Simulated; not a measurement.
Reactions of `OCC[AsH2]`.

Program: an electronic-structure code. Geometries: PBE0-D4/def2-TZVP. ΔE: electronic, gas phase. CCSD(T)/CBS adds triple-zeta CCSD(T) − MP2 to the extrapolated MP2 energy (def2 sets, frozen cores). This one scheme is used for every species. Functionals use def2-TZVPP. For As outer-core shells are correlated without core-valence functions, which leaves a few kJ/mol of doubt a bond. Scalar relativity is left out up to krypton. Each species was taken in one conformer, which may not be the lowest.

```csv
reaction,CCSD(T)/CBS(def2) (kJ/mol)
`OCC[AsH2]` + `[SiH3]Cl` → `OCC[SiH2]Cl` + arsine,-34
`OCC[AsH2]` + H₂O → `OCCO` + arsine,52
`OCC[AsH2]` + H₂ → arsine + ethanol,?
`OCC[AsH2]` + CH₃SH → `CS[AsH2]` + ethanol,-49
`OCC[AsH2]` + CH₃OH → `CO[AsH2]` + ethanol,-8
```

Problem. Fill in the missing values. (Best estimate.)

Solution. The calculation gave: `OCC[AsH2]` + H₂ → arsine + ethanol: -51.6 kJ/mol.

Largest T1 diagnostic: 0.012, for `CO[AsH2]`.

Wall-clock times of runs on species here: PBE0-D4/def2-TZVP vibrational analysis (11 runs), 0.15 s to 3.6 min each. They ran on 2 to 4 threads of AMD EPYC 9R45 or Intel Xeon 6975P-C (where recorded). Some shared hosts; development build.
